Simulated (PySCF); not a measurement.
# Two-component Hartree-Fock for Md(60+) (mendelevium, charge +60)

Start: [Kr] 4d5; 4d3/2 filled at m_j = -3/2, -1/2, +1/2, +3/2; 4d5/2 filled at m_j = +5/2. Calculated with PySCF 2.14 in an even-tempered Gaussian basis (16 s from 11 bohr⁻², ratio 2.8; 14 p from 14 bohr⁻², ratio 2.8; 9 d from 14 bohr⁻², ratio 2.8; 3 f from 53 bohr⁻², ratio 3): generalised Hartree-Fock with the X2C-1e Hamiltonian and a Gaussian nucleus; one run each with spin-orbit coupling (SO) switched off, then screened by Boettger's factors.

```csv
spinor shell,electrons,"ε, spin-free (eV)","ε, screened SO (eV)",weight of nominal j (screened SO),"rms radius, screened SO (bohr)"
1s1/2,2,-150004.9,-149850.0,1.000,0.0131
2s1/2,2,-32072.6,-32018.6,1.000,0.0534
2p1/2,2,-26445.9,-31078.3,1.000,0.0443
2p3/2,4,-26445.9,-24918.0,1.000,0.0551
3s1/2,2,-10874.3,-10853.4,1.000,0.136
3p1/2,2,-9310.8,-10432.7,1.000,0.128
3p3/2,4,-9310.8,-8920.7,1.000,0.148
3d3/2,4,-8132.6,-8302.3,1.000,0.127
4s1/2,2,-4984.0,-4976.0,1.000,0.284
4p1/2,2,-4422.8,-4805.5,1.000,0.277
4p3/2,4,-4422.8,-4286.2,1.000,0.310
4d3/2,4,-3982.7,-4027.0,0.999,0.293
4d5/2,1,-3982.7,-3927.2,1.000,0.301
```

Q: Where does 3d5/2 lie, and what is the 3d spin-orbit splitting (screened SO)?

A: At -8002.3 eV, 299.92 eV above 3d3/2.

```json
{"quantity": "E (hartree)", "spin-free": "-32712.23828", "screened SO": "-32884.67691"}
{"quantity": "M_J", "spin-free": "5/2", "screened SO": "5/2"}
{"quantity": "⟨J²⟩", "spin-free": "8.750", "screened SO": "8.751"}
{"quantity": "⟨L²⟩", "spin-free": "0.000", "screened SO": "7.467"}
{"quantity": "⟨S²⟩", "spin-free": "8.750", "screened SO": "2.831"}
```

Each row is a mean over spinors that exchange with the open shell spreads, by up to 22.280 eV (4p3/2).

Breit and QED terms are absent; they matter most for the inner s and p1/2 levels.

Densities and radii are taken from the X2C orbitals without a picture-change correction, which distorts them close to the nucleus.

Without spin-orbit coupling the j labels of p, d and f shells carry no meaning; the spin-free column gives the mean over the occupied spinors of each nl shell.

Of two timed runs behind this, the shorter took 5.2 s of wall time and the longer 13 s, on one thread of AMD EPYC 9R45. The hosts were shared with other jobs, which can slow a run. Work shared with other runs, such as the integrals, isn't counted.
